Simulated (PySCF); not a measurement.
A species of formula C2H8O2Si has this rotational fingerprint, computed with PBE0-D3(BJ)/def2-SVP geometry optimisation, gas phase (PySCF):

```
Rotational constants : A = 5801, B = 2870, C = 2129 MHz
Dipole components    : |μa| = 1.11 D, |μb| = 0.20 D, |μc| = 0.73 D
Inertial defect      : -25.90 u·Å²
κ                    : -0.60
```

Question: Which candidate fits, each taken in the one conformer that was computed?
A. `[CH3:1][O:2][Si@@H:3]([CH3:4])[OH:5]` with C1–O2–Si3–C4 76°, O2–Si3–O5–H 52°
B. `[CH3:1][O:2][CH2:3][O:4][SiH3:5]` with C1–O2–C3–O4 -71°, O2–C3–O4–Si5 -52°
C. `C[Si](C)(O)O` (Si(OH)2Me2)

Answer: A. It is CO[Si@@H](C)O, an asymmetric top, point group C1. The candidates at the same level (rigid rotor, commonest isotopes):

```json
{"SMILES": "CO[Si@@H](C)O", "A (MHz)": "5801", "B (MHz)": "2870", "C (MHz)": "2129", "μa (D)": "1.11", "μb (D)": "0.20", "μc (D)": "0.73", "Δ (u·Å²)": "-25.90", "point group": "C1", "rotor": "asymmetric top"}
{"SMILES": "C[Si](C)(O)O", "A (MHz)": "3680", "B (MHz)": "3366", "C (MHz)": "3310", "μa (D)": "0.01", "μb (D)": "0.26", "μc (D)": "0.06", "Δ (u·Å²)": "-134.79", "point group": "–", "rotor": "–"}
{"SMILES": "COCO[SiH3]", "A (MHz)": "7820", "B (MHz)": "2394", "C (MHz)": "2139", "μa (D)": "0.74", "μb (D)": "0.13", "μc (D)": "0.33", "Δ (u·Å²)": "-39.43", "point group": "C1", "rotor": "near-prolate asymmetric top"}
```

`COCO[SiH3]` has A 35 % too high; `C[Si](C)(O)O` has C 55 % too high. No structure here is proved a minimum.

Cost: 3 timed runs behind this (PBE0-D3(BJ)/def2-SVP geometry optimisation; inputs of 13 atoms) took 37 s to 2.4 min of wall time each, on one thread of various AMD EPYC, Arm Neoverse and Intel Xeon processors. The hosts were shared with other jobs, which can slow a run.
